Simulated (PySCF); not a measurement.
Choosing a molecule for a target property.

Each SMILES stands for a single optimised conformer of the isolated species, non-relativistic unless stated; the electronic structure was computed with PySCF and density fitting.

The conformers computed, where there is a choice (atom-mapped SMILES and torsion angles):
- `[CH:1]#[C:2][Si@H:3]([NH2:4])[OH:5]`: H–N4–Si3–C2 -86°, H–N4–Si3–C2 54°, H–O5–Si3–C2 -58°
- `[CH2:1]=[CH:2]/[P:3]=[P:4]/[N:5]([CH3:6])[CH3:7]`: C1–C2–P3–P4 -38°, P3–P4–N5–C6 -1°
- `[CH:1]#[C:2][C:3](=[CH2:4])[c:5]1[cH:6][cH:7][cH:8][o:9]1`: C2–C3–C5–C6 0°
- `[O:1]=[CH:2][c:3]1[cH:4][cH:5][c:6]2[c:7]([cH:8]1)[CH2:9]2`: O1–C2–C3–C4 0°

(1) Wanted: HOMO–LUMO gap below 6.8 eV (CAM-B3LYP/def2-SVPD) and static isotropic polarisability above 95 au (CAM-B3LYP/def2-SVPD), at GFN2-xTB geometries. Which candidate meets both?
A. `C([Si@@H](O)N)#C`
B. `C=C/P=P/N(C)C`
C. `c1ccc2cocc2c1`
D. `c1ccc2occc2c1`
E. `C#CC(=C)c1ccco1`

(2) Wanted: electronic spatial extent ⟨r²⟩ about the centre of nuclear charge between 800 bohr² and 980 bohr² (CAM-B3LYP/def2-SVPD) and lowest singlet excitation above 3.9 eV (TDDFT CAM-B3LYP/def2-SVPD), at GFN2-xTB geometries. Which candidate meets both?
A. `C=C/P=P/N(C)C`
B. `O=Cc1cc2Cc2cc1`
C. `c1ccc2occc2c1`
D. `c1ccc2cocc2c1`
E. `c1ccc(o1)C(=C)C#C`
F. `C#C[Si@H](N)O`

(3) Wanted: smallest rotational constant below 0.9 GHz (GFN2-xTB) and lowest triplet excitation (Tamm–Dancoff) below 3 eV (TDA CAM-B3LYP/def2-SVPD), at GFN2-xTB geometries. Which candidate meets both?
A. `c1c(C(C#C)=C)occ1`
B. `c1ccc2occc2c1`
C. `FC1=CC=CC=P1`
D. `C#C[Si@H](N)O`
E. `P(=P\C=C)/N(C)C`

(4) Wanted: dipole moment above 2 D (CAM-B3LYP/def2-SVPD) and HOMO energy below -7.3 eV (CAM-B3LYP/def2-SVPD), at GFN2-xTB geometries. Which candidate meets both?
A. `O=Cc1ccc2c(c1)C2`
B. `C=C/P=P/N(C)C`
C. `C#C[Si@H](N)O`
D. `c1ccc2occc2c1`

Answers

(1) B. Computed values:
```csv
species,HOMO–LUMO gap,static isotropic polarisability
C=C/P=P/N(C)C,6.12 eV,115.5 au
c1ccc2cocc2c1,6.58 eV,93.3 au
C#CC(=C)c1ccco1,7.10 eV,97.5 au
c1ccc2occc2c1,8.04 eV,90.9 au
C([Si@@H](O)N)#C,9.66 eV,58.2 au
```

(2) C. Computed values:
```csv
species,electronic spatial extent ⟨r²⟩ about the centre of nuclear charge,lowest singlet excitation
C#C[Si@H](N)O,577 bohr²,6.03 eV
c1ccc2occc2c1,975 bohr²,5.19 eV
c1ccc2cocc2c1,988 bohr²,3.98 eV
O=Cc1cc2Cc2cc1,1172 bohr²,3.85 eV
c1ccc(o1)C(=C)C#C,1185 bohr²,4.74 eV
C=C/P=P/N(C)C,1368 bohr²,3.50 eV
```

(3) E. Computed values:
| species | smallest rotational constant | lowest triplet excitation (Tamm–Dancoff) |
| --- | --- | --- |
| P(=P\C=C)/N(C)C | 0.856 GHz | 1.85 eV |
| c1c(C(C#C)=C)occ1 | 0.939 GHz | 2.75 eV |
| c1ccc2occc2c1 | 1.180 GHz | 3.63 eV |
| FC1=CC=CC=P1 | 1.437 GHz | 3.15 eV |
| C#C[Si@H](N)O | 2.173 GHz | 5.04 eV |

(4) A. Computed values:
```csv
species,dipole moment,HOMO energy
c1ccc2occc2c1,0.76 D,-7.70 eV
C#C[Si@H](N)O,1.34 D,-9.01 eV
C=C/P=P/N(C)C,2.37 D,-6.87 eV
O=Cc1ccc2c(c1)C2,3.78 D,-8.48 eV
```

Time and hardware: 7 timed runs behind this (TDDFT CAM-B3LYP/def2-SVPD; inputs of 10 to 16 atoms) took 15 to 63 s of wall time each (median 53 s), on one thread of Arm Neoverse V1 or Arm Neoverse V2 (where recorded). Some hosts were shared, so the times are rough.
